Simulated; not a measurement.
Reactions of ClF3Ti (`[F][Ti]([F])([F])[Cl]`).

Program: an electronic-structure code. Geometries: PBE0-D4/def2-TZVP. ΔE: electronic, gas phase. CBS: MP2 limit from def2 TZ/QZ plus the TZ coupled-cluster correction, frozen cores. This one scheme is used for every species. Functionals use def2-TZVPP. For Br, Ge, Se, Ti outer-core shells are correlated without core-valence functions, which leaves a few kJ/mol of doubt a bond. Scalar relativity is left out up to krypton. Each species was taken in one conformer, which may not be the lowest.

| reaction | CCSD(T)/CBS(def2) (kJ/mol) |
| --- | --- |
| `[F][Ti]([F])([F])[Cl]` + `C[Si](F)(F)Cl` → `[F][Ti]([F])([Cl])[Cl]` + `C[Si](F)(F)F` | -40 |
| `[F][Ti]([F])([F])[Cl]` + `[SeH][SiH]1CS1` → `[F][Ti]([F])([Cl])[SeH]` + `F[SiH]1CS1` | -5 |
| `[F][Ti]([F])([F])[Cl]` + `C=C(F)SC` → `C[S][Ti]([F])([F])[Cl]` + `C=C(F)F` | 90 |
| `[F][Ti]([F])([F])[Cl]` + `SC1NBO1` → `[F][Ti]([F])([SH])[Cl]` + `FC1NBO1` | 64 |
| `[F][Ti]([F])([F])[Cl]` + `[F][Zn][Br]` → `[F][Ti]([F])([F])[Br]` + `[F][Zn][Cl]` | 16 |
| `[F][Ti]([F])([F])[Cl]` + CH₄ → `[CH3][Ti]([F])([F])[Cl]` + H–F | 174 |
| `[F][Ti]([F])([F])[Cl]` + `C#C[SiH](C)OC` → `C#[C][Ti]([F])([F])[Cl]` + `CO[SiH](C)F` | ? |
| `[F][Ti]([F])([F])[Cl]` + `[GeH3][Br]` → `[F][Ti]([F])([Cl])[Br]` + `[F][GeH3]` | ? |
| `[F][Ti]([F])([F])[Cl]` + `BCBF` → `[F][Ti]([F])([F])[F]` + `BCBCl` | ? |
| `[F][Ti]([F])([F])[Cl]` + `C#C[SiH2]S[SiH3]` → `C#[C][Ti]([F])([F])[Cl]` + `F[SiH2]S[SiH3]` | 36 |

(1) Fill in the missing values. (An estimate is asked.)

Largest T1 diagnostic: 0.025, for `[F][Ti]([F])([SH])[Cl]`, so its coupled-cluster energy is less sure.

Answers

(1) The program gave: `[F][Ti]([F])([F])[Cl]` + `C#C[SiH](C)OC` → `C#[C][Ti]([F])([F])[Cl]` + `CO[SiH](C)F`: +20.7 kJ/mol; `[F][Ti]([F])([F])[Cl]` + `[GeH3][Br]` → `[F][Ti]([F])([Cl])[Br]` + `[F][GeH3]`: +39.5 kJ/mol; `[F][Ti]([F])([F])[Cl]` + `BCBF` → `[F][Ti]([F])([F])[F]` + `BCBCl`: +29.7 kJ/mol.

Wall-clock times of runs on species here (2 to 14 atoms): PBE0-D4/def2-TZVPP single point (30 runs), 0.15 to 7.5 s each on 2 to 4 threads, plus one NVIDIA H100 GPU for 2 of the runs; PBE0-D4/def2-TZVP vibrational analysis (28 runs), 1.2 s to 8.5 min each on 2 to 4 threads, plus one NVIDIA H100 GPU for 2 of the runs. They ran on various AMD EPYC, Arm Neoverse and Intel Xeon processors (where recorded). Some hosts and some GPUs were shared with other jobs. The program was a development build.
